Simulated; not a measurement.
Q: Name a neutral molecule of C, Ga, N, Si and H with HOMO–LUMO gap (PBE0/def2-TZVPP) between 5.85 and 6.15 eV and HOMO–LUMO gap (ωB97M-V/def2-TZVPP) between 9.75 and 10.05 eV (PBE0-D4/def2-TZVP geometry).

A: `C[N]([SiH3])[GaH2]` (5.99 eV, 9.91 eV). Other molecules can fit too; these were computed, each in one conformer that needn't be the lowest.

Wall times of runs on this molecule (12 atoms): PBE0-D4/def2-TZVPP single point, 4.2 s; PBE0-D4/def2-TZVP vibrational analysis, 2.7 min. They ran on 4 threads of Arm Neoverse V2. The hosts were shared, and the program was a development build.
